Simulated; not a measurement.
A made-up structure of CH3OSSi (charge -1), singlet:

C1  (-0.399, 0.955, -0.116)
Si2  (0.212, -0.343, -0.174)
O3  (-0.741, -1.496, 0.350)
S4  (0.730, -1.322, 1.477)
H5  (-1.073, 1.330, 0.728)
H6  (0.119, 1.527, -0.829)
H7  (1.152, -0.651, -1.437)
(Å)

It is relaxed with PBE-D4/def2-SVPD and then PBE0-D4/def2-TZVPD. Atoms count as bonded within 1.22 times the sum of their covalent radii (H–H: 0.88 Å). The end point is not checked to be a true minimum.

Q: Does its bonding change? (A judgement: the text doesn't fix the answer.)

A: By the calculation: No: no bond forms or breaks.

Where it ends: The first stage lowers the energy by 3.90 eV in 7 steps. It ends as CH₃OSSi ([CH2][SiH]1[O][S]1), total charge -1:
| atom | x (Å) | y (Å) | z (Å) |
| --- | --- | --- | --- |
| C1 | -0.4470 | 1.1765 | -0.1940 |
| Si2 | 0.2211 | -0.4116 | -0.1332 |
| O3 | -0.5867 | -1.7604 | 0.4358 |
| S4 | 0.8134 | -1.7397 | 1.5204 |
| H5 | -1.0952 | 1.6094 | 0.5609 |
| H6 | -0.0115 | 1.8767 | -0.9030 |
| H7 | 1.1059 | -0.7509 | -1.2868 |

Labels in which every atom is bracketed show which atoms are joined, not bond orders.

For scale, one of the runs: PBE0-D4/def2-TZVPD relaxation, 193 basis functions, launched by `dft run in.yaml --threads 2 --pin off --events-out ev --progress --plain --max-ram 4352MiB`. Hardware: 2 CPU threads of an Arm Neoverse V2, shared host. Wall time about 30 s.
